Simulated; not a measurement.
Hf XXXIX, 34 electrons, occupied as [Ar] 3d10 4p4 4f2 (not the ground configuration). Method: scalar-relativistic Kohn-Sham, PBE, spin-unpolarised, spherical densities, finite nucleus; Fermi nuclear charge, rms radius 5.347 fm; computed with a radial shooting solver on a logarithmic mesh with Libxc functionals.

Radial electron density D(r) = 4 pi r^2 rho(r):

r (bohr),D(r) (e/bohr)
0.0009966,6.738
0.001124,8.116
0.001267,9.751
0.001429,11.69
0.001611,13.96
0.001816,16.62
0.002048,19.71
0.002309,23.28
0.002624,27.65
0.002958,32.31
0.003336,37.52
0.003761,43.27
0.00424,49.51
0.004781,56.15
0.00539,63.07
0.006078,70.08
0.006853,76.92
0.007726,83.29
0.008711,88.88
0.009822,93.33
0.01107,96.34
0.01249,97.71
0.01408,97.40
0.01587,95.61
0.0179,92.81
0.02018,89.76
0.02275,87.44
0.02565,86.91
0.02892,89.06
0.03287,94.75
0.03706,102.9
0.04179,112.6
0.04712,121.7
0.05312,127.8
0.0599,129.1
0.06753,124.7
0.07614,115.8
0.08585,105.3
0.0968,97.14
0.1091,94.43
0.1231,98.00
0.1387,105.3
0.1564,111.4
0.1764,110.9
0.1989,101.2
0.2242,83.72
0.2528,63.34
0.285,45.61
0.3214,33.65
0.3624,26.95
0.4118,22.41
0.4643,17.90
0.5236,12.53
0.5903,7.355
0.6656,3.522
0.7504,1.347
0.8461,0.4028
0.954,0.09203
1.076,0.01570
1.213,0.001952
1.367,0.0001720

D(r) has 3 maxima, at r = 0.0130, 0.0580, 0.165 bohr, and minima at 0.0248, 0.108 bohr, inside which lie 1.91, 11.08 electrons.

Timing: the calculation behind this took 0.14 s on one thread (processor not recorded).
